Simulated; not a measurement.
Species: neutral rhodium. Configuration: [Kr] 4d8 5s1 (the NIST ground configuration). Method: scalar-relativistic Kohn-Sham, LDA (Slater exchange, Perdew-Wang correlation), spin-polarised, spherical densities, point nucleus; open shells are filled with parallel spins first (spin-orbit coupling, left out, can overturn this in heavy ions); computed with a radial shooting solver on a logarithmic mesh with Libxc functionals.

Normalised radial functions P(r) = r R(r), r in bohr:

```
   r/bohr * 4s down, o 4p down, + 4d up (the largest magnitude, 1.16, reaches the edge; | marks zero, & curves that meet)
 0.004833                             &   *
 0.006497                             &   *
 0.008666                             +o   *
  0.01165                             +o    *
  0.01554                             + o   *
  0.02089                             +  o  *
  0.02809                             +   &
  0.03746                             |&    o
  0.05037                          *  |+      o
  0.06718                      *      | +      o
  0.09032                   *         |  +    o
   0.1214                     *       |   o +
    0.162                          o *|       +
   0.2178                   o         |        +*
   0.2904               o             |        +     *
   0.3905                     o       |   +    *
    0.525                      *  +   |     o
   0.7002      *          +           |                   o
   0.9414  *        +                 |                        o
    1.256          &                  |                    o
    1.688             +      *        |           o
     2.27                  +       *  |   o
    3.027                      +      *o
     4.07                          +  &
    5.428                            +&
    7.298                             &
    9.812                             &
```

4s down: eigenvalue -81.786 eV, 3 radial nodes at r = 0.0412, 0.165, 0.466 bohr, <r> = 0.979 bohr, 90 % of the charge inside 1.42 bohr. 4p down: eigenvalue -49.734 eV, 2 radial nodes at r = 0.147, 0.472 bohr, <r> = 1.08 bohr, 90 % of the charge inside 1.60 bohr. 4d up: eigenvalue -6.670 eV, 1 radial node at r = 0.464 bohr, <r> = 1.59 bohr, 90 % of the charge inside 2.61 bohr.

Run time: the calculation behind this took 0.4 s of wall time on one thread (processor not recorded).
